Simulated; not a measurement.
Program: an electronic-structure code.

The input (input.yaml):

```yaml
crystal:
  periodic: [false, false, false]
  atoms:
    - { symbol: Sn, position_ang: [-0.460312, 1.222703, -1.174259] }
    - { symbol: H, position_ang: [0.17947, 1.303261, 0.423478] }
    - { symbol: H, position_ang: [0.717657, 0.710603, -2.296365] }
    - { symbol: H, position_ang: [-1.916917, 0.343183, -1.215841] }
    - { symbol: H, position_ang: [-0.83303, 2.867495, -1.560188] }
    - { symbol: H, position_ang: [0.342067, -1.47537, 0.481005] }
    - { symbol: O, position_ang: [0.195501, -1.541334, -0.486446] }
    - { symbol: H, position_ang: [0.643057, 0.051758, 1.930443] }
    - { symbol: O, position_ang: [0.486485, -0.866888, 2.199683] }
    - { symbol: H, position_ang: [1.067864, -1.769493, -0.833256] }
    - { symbol: H, position_ang: [-0.421744, -0.846017, 2.531846] }
basis:
  gaussian: { orbitals: def2-SVP }
hamiltonian:
  xc: r2scan
neb:
  order_check: false
  images: 7
  f_tol: 0.05
  max_iterations: 8
  spring: { min: 2.0, max: 10.0 }
  final_atoms:
    - { symbol: Sn, position: [-0.55692497, 0.34119886, -1.72021387] }
    - { symbol: H, position: [1.02126632, 0.75136101, 3.98310385] }
    - { symbol: H, position: [-0.45736631, 0.12887357, -3.43383028] }
    - { symbol: H, position: [-2.1521876, 0.03271868, -1.20104553] }
    - { symbol: H, position: [0.10368601, 1.8531461, -1.28887665] }
    - { symbol: H, position: [0.42559978, -0.5939469, 0.61236778] }
    - { symbol: O, position: [0.60403503, -1.18034463, -1.05167542] }
    - { symbol: H, position: [0.78769501, 0.63888604, 3.26763104] }
    - { symbol: O, position: [-0.15263998, 0.05012837, 1.07891426] }
    - { symbol: H, position: [1.20780541, -1.51336628, -1.72855166] }
    - { symbol: H, position: [-0.83087069, -0.5087538, 1.48227649] }
  initial_path: idpp
```

Run as:

```bash
$ dft run input.yaml --threads 2 --pin off --max-ram 3072MiB --backend cpu --events-out ev --progress --plain --runs-dir out
```

Q: What does the program answer?

A: The input was rejected before any iteration.

```
Error: 11 input errors — fix all and re-run
  1. invalid value for `neb.final_atoms`: atom 0 takes position alone, and under basis.gaussian position_ang alone
  2. invalid value for `neb.final_atoms`: atom 1 takes position alone, and under basis.gaussian position_ang alone
  3. invalid value for `neb.final_atoms`: atom 2 takes position alone, and under basis.gaussian position_ang alone
  4. invalid value for `neb.final_atoms`: atom 3 takes position alone, and under basis.gaussian position_ang alone
  5. invalid value for `neb.final_atoms`: atom 4 takes position alone, and under basis.gaussian position_ang alone
  6. invalid value for `neb.final_atoms`: atom 5 takes position alone, and under basis.gaussian position_ang alone
  7. invalid value for `neb.final_atoms`: atom 6 takes position alone, and under basis.gaussian position_ang alone
  8. invalid value for `neb.final_atoms`: atom 7 takes position alone, and under basis.gaussian position_ang alone
  9. invalid value for `neb.final_atoms`: atom 8 takes position alone, and under basis.gaussian position_ang alone
 10. invalid value for `neb.final_atoms`: atom 9 takes position alone, and under basis.gaussian position_ang alone
 11. invalid value for `neb.final_atoms`: atom 10 takes position alone, and under basis.gaussian position_ang alone
```

Run time: the r2SCAN/def2-SVP path search behind this (11 atoms in its input) lasted 0.03 s of wall time on 2 threads of Arm Neoverse V1. The host was shared, so the time is rough. The program was a development build.
